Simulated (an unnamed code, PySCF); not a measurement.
Noncovalent pair: hydrogen isocyanide (SMILES [C-]#[NH+]) (first 3 atoms) with hydrogen isocyanide (SMILES [C-]#[NH+]); geometry from B3LYP-D3(BJ)/def2-TZVP.
(charge 0, multiplicity 1):
```xyz
6

C     -0.217     0.394    -1.131
N     -0.116     0.330     0.026
H     -0.028     0.275     1.036
C      0.149     0.164     3.079
N      0.249     0.101     4.231
H      0.336     0.048     5.225
```

Interaction energies are E(AB) − E(A) − E(B) at the monomers' geometry in the complex; basis-set methods are counterpoise corrected.

Correlated levels freeze the cores. CBS(a, b) extrapolates the correlation energy as X⁻³ and adds the Hartree–Fock energy of set b.

Programs: unnamed code (Gaussian orbitals); PySCF for the dispersion terms. Each number belongs to the level named beside it.

PBE/def2-TZVPPD gives -7.66 kcal/mol for the interaction energy.

Q: How do the other levels lie against it? Give each less PBE: PBE-D3(BJ)/def2-TZVPPD, r2SCAN/def2-TZVPPD, PBE0/def2-TZVPPD, wB97M-V/def2-TZVPPD, B2PLYP/def2-TZVPPD, MP2/CBS(aug-cc-pVTZ, aug-cc-pVQZ), MP2/CBS(aug-cc-pVTZ, aug-cc-pVQZ) + ΔCCSD(T)/aug-cc-pVTZ.

A: PBE-D3(BJ)/def2-TZVPPD -0.62; r2SCAN/def2-TZVPPD 0.51; PBE0/def2-TZVPPD 0.20; wB97M-V/def2-TZVPPD 0.61; B2PLYP/def2-TZVPPD 0.36; MP2/CBS(aug-cc-pVTZ, aug-cc-pVQZ) -0.56; MP2/CBS(aug-cc-pVTZ, aug-cc-pVQZ) + ΔCCSD(T)/aug-cc-pVTZ 0.14 kcal/mol. 5 of 7 lie above PBE; the widest gap is to PBE-D3(BJ)/def2-TZVPPD.

The unnamed code is a program for electronic structure.
